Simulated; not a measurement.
Process, species as SMILES: ClBr → ClBr as triplet, charge 0 (to the triplet)

Wanted: adiabatic triplet-singlet gap, E(triplet) - E(singlet) (0 K, with zero-point energies), in eV. Terms: no spin-orbit coupling; open shells spin-unrestricted; 6-31G* and kin with 6d, 5d where marked; non-relativistic. First-principles rows: single points at B3LYP-D3(BJ) geometries, with unscaled harmonic terms from B3LYP/6-31G* (LANL2DZ past Ar) at its own minima. Levels can end on unlike triplets.

```tsv
species	coefficient	E at PBE/6-31G*, Eh	E at wB97X-V/def2-TZVPD, Eh	zero-point energy, kcal/mol
ClBr	-1	-3033.44106	-3034.04090	0.53
ClBr as triplet, charge 0	+1	-3033.39118	-3033.96633	0.34
```

 1 Eh = 27.2114 eV and 1 eV = 23.0605 kcal/mol.

**Question.** Work the quantity out at each level.

**Answer.** 
- PBE/6-31G*: the sum of coefficient times E is 0.04988 Eh, or 1.357 eV; the thermal terms add -0.008. Result: 1.35 eV.
- wB97X-V/def2-TZVPD: the sum of coefficient times E is 0.07457 Eh, or 2.029 eV; the thermal terms add -0.008. Result: 2.02 eV.
